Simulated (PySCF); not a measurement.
Screening by computed properties: pick the candidate that meets the target.

Species are written as SMILES; each is one conformer at its optimised geometry, gas phase, non-relativistic unless stated; the electronic structure was computed with PySCF and density fitting.

The conformers computed, where there is a choice (atom-mapped SMILES and torsion angles):
- `[CH3:1]/[CH:2]=[C:3](\[C:4]#[N:5])[C:6]([CH3:7])([CH3:8])[SiH3:9]`: C2–C3–C6–C7 11°
- `[NH2:1][CH2:2][C:3]#[C:4][C@@H:5]1[CH2:6][C@@H:7]1[F:8]`: H–N1–C2–C3 -59°, H–N1–C2–C3 59°
- `[CH3:1][CH2:2][c:3]1[cH:4][c:5]([S:6][CH3:7])[cH:8][cH:9][p:10]1`: C1–C2–C3–C4 -80°, C4–C5–S6–C7 10°
- `[H]/[N:9]=[CH:8]/[C@@H:7]1[C@H:4]([C:2](=[CH2:1])[CH3:3])[CH2:5][SiH2:6]1`: C1–C2–C4–C5 -128°, Si6–C7–C8–N9 34°
- `[H]/[N:5]=[C:4](/[CH2:3][CH2:2][CH3:1])[CH2:6][C:7]#[C:8][SiH3:9]`: C1–C2–C3–C4 65°, C2–C3–C4–N5 -116°, C3–C4–C6–C7 -97°
- `[CH3:1][SiH2:2][NH:3][C:4]([CH3:5])=[O:6]`: C1–Si2–N3–C4 -67°, Si2–N3–C4–C5 180°
- `[CH3:1][CH2:2][CH2:3][Si@H:4]1[CH2:5][C@@H:6]([C:7]#[N:8])[CH2:9]1`: C1–C2–C3–Si4 -178°, C2–C3–Si4–C5 -168°
- `[CH3:1][C:2]#[C:3][Si@@H:4](/[CH:5]=[CH:6]\[CH3:7])[NH:8][CH3:9]`: C3–Si4–C5–C6 53°, C3–Si4–N8–C9 57°

**Question.** Wanted: HOMO energy between -7.1 eV and -6.9 eV (PBE0/pcSseg-1) and HOMO–LUMO gap below 7.3 eV (PBE0/pcSseg-1), at GFN2-xTB geometries. Which candidate meets both?
A. `C[SiH2]NC(C)=O`
B. `NCC#C[C@@H]1C[C@@H]1F`
C. `[H]/N=C/[C@H]1[SiH2]C[C@H]1C(=C)C`
D. `C/C=C(\C#N)C(C)(C)[SiH3]`
E. `N#C[C@H]1C[Si@@H](CCC)C1`
F. `c1(pccc(SC)c1)CC`
G. `[H]/N=C(\CC#C[SiH3])CCC`

**Answer.** C. Computed values:
```
                          species  HOMO energy  HOMO–LUMO gap
         N#C[C@H]1C[Si@@H](CCC)C1     -8.20 eV        8.31 eV
                   C[SiH2]NC(C)=O     -7.47 eV        7.92 eV
         C/C=C(\C#N)C(C)(C)[SiH3]     -7.35 eV        6.24 eV
          [H]/N=C(\CC#C[SiH3])CCC     -7.21 eV        6.84 eV
[H]/N=C/[C@H]1[SiH2]C[C@H]1C(=C)C     -7.01 eV        6.96 eV
            NCC#C[C@@H]1C[C@@H]1F     -6.80 eV        7.57 eV
                 c1(pccc(SC)c1)CC     -6.11 eV        4.78 eV
```

**Question.** Wanted: smallest rotational constant between 0.6 GHz and 0.64 GHz (GFN2-xTB) and dipole moment below 2 D (PBE0/pcSseg-1), at GFN2-xTB geometries. Which candidate meets both?
A. `CCC[Si@H]1C[C@@H](C#N)C1`
B. `[H]/N=C(\CC#C[SiH3])CCC`
C. `CC#C[Si@H](NC)/C=C\C`
D. `C[SiH2]NC(C)=O`
E. `C/C=C(\C#N)C(C)(C)[SiH3]`
F. `CCC1=PC=CC(SC)=C1`

**Answer.** B. Computed values:
| species | smallest rotational constant | dipole moment |
| --- | --- | --- |
| CCC1=PC=CC(SC)=C1 | 0.487 GHz | 2.59 D |
| CCC[Si@H]1C[C@@H](C#N)C1 | 0.547 GHz | 4.62 D |
| [H]/N=C(\CC#C[SiH3])CCC | 0.615 GHz | 1.78 D |
| CC#C[Si@H](NC)/C=C\C | 0.674 GHz | 2.11 D |
| C/C=C(\C#N)C(C)(C)[SiH3] | 0.890 GHz | 3.96 D |
| C[SiH2]NC(C)=O | 1.531 GHz | 3.19 D |

Run times: 8 timed runs behind this (PBE0/pcSseg-1 NMR shielding; inputs of 15 to 22 atoms) needed 23 s to 3.2 min of wall time each (median 72 s), on one thread of various Arm Neoverse and Intel Xeon processors (where recorded). Some hosts were shared with other jobs, which can slow a run.
